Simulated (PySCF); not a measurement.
# Peak assignment

Geometry:
```csv
atom,x (Å),y (Å),z (Å)
C1,2.173,1.755,0.617
C2,1.865,0.473,0.711
C3,1.459,-0.382,-0.433
Si4,-0.424,-0.763,-0.372
C5,-0.807,-2.064,0.963
C6,-1.039,-1.311,-2.085
O7,-1.226,0.601,0.012
Si8,-1.451,2.103,0.577
H9,2.184,2.263,-0.333
H10,2.437,2.347,1.477
H11,1.865,-0.012,1.679
H12,2.015,-1.320,-0.407
H13,1.702,0.119,-1.370
H14,-0.469,-1.738,1.942
H15,-0.324,-3.011,0.744
H16,-1.875,-2.249,1.032
H17,-0.539,-2.216,-2.413
H18,-0.863,-0.545,-2.833
H19,-2.105,-1.510,-2.066
H20,-2.906,2.254,0.595
H21,-0.870,2.192,1.915
H22,-0.813,3.034,-0.352
```

Calculated, not measured (PySCF): shielding tensors at PBE0/pcSseg-1 (GIAO), structure optimised with GFN2-xTB. Non-relativistic, rapidly exchanging positions averaged, gas phase, a single conformation.

Shifts are taken against calculated references (same method and geometry level): ¹³C, ¹H vs TMS.

(1) Assign these signals to the numbered atoms. ¹³C{¹H} NMR (computed): δ 143.8 (CH), 121.2 (CH2), 31.4 (CH2), 1.3 (CH3).

(2) Assign these signals to the numbered atoms. ¹H NMR (500 MHz, computed): δ 6.23 (m, 1H), 5.43 (m, 1H), 5.31 (m, 1H), 5.10 (s, 3H), 1.73 (d, 2H), 0.10 (s, 6H).

Answers

(1) 
| δ (ppm) | atoms | environment | reason |
| --- | --- | --- | --- |
| 143.8 | C2 | alkene CH | an sp2 carbon of a C=C bond |
| 121.2 | C1 | terminal =CH2 carbon | the olefinic region |
| 31.4 | C3 | allylic sp3 CH2 bonded to Si | – |
| 1.3 | C5/C6 | methyl carbon bonded to Si | an electropositive neighbour leaves it electron-rich and shielded |

(2) 
| δ (ppm) | atoms | environment | reason |
| --- | --- | --- | --- |
| 6.23 | H11 | hydrogen on an alkene CH | a vinylic proton, deshielded by the sp2 carbon and the C=C anisotropy |
| 5.43 | H9 | hydrogen on a terminal =CH2 carbon | a vinylic proton, deshielded by the sp2 carbon and the C=C anisotropy |
| 5.31 | H10 | hydrogen on a terminal =CH2 carbon | – |
| 5.10 | H20/H21/H22 | hydrogen on a silicon bonded to O | – |
| 1.73 | H12/H13 | hydrogen on an allylic sp3 CH2 bonded to Si | allylic position |
| 0.10 | H14/H15/H16/H17/H18/H19 | hydrogen on a methyl carbon bonded to Si | an electropositive neighbour shields it, as in TMS itself |

H9 and H10 lie closer than the usual error of such a calculation, so a measured spectrum could show them in the other order.

Shifts are as computed. Against solution values, carbons near 30 ppm lie about +3 ppm off and those near 130 ppm about +5 ppm. Of 1211 compounds with measured shifts, 218 miss one by over three times the rms of a fit or turn the order of signals round; such compounds aren't used in these exercises. Multiplicities follow the n + 1 count of equivalent neighbours, as no J values were calculated; m marks all less simple cases, F and P coupling included.

The PBE0/pcSseg-1 NMR shielding run behind this (22 atoms in its input) took 83 s of wall time on one thread of Arm Neoverse N1, with a peak memory of 1 GiB. The host was shared, so the time is rough.
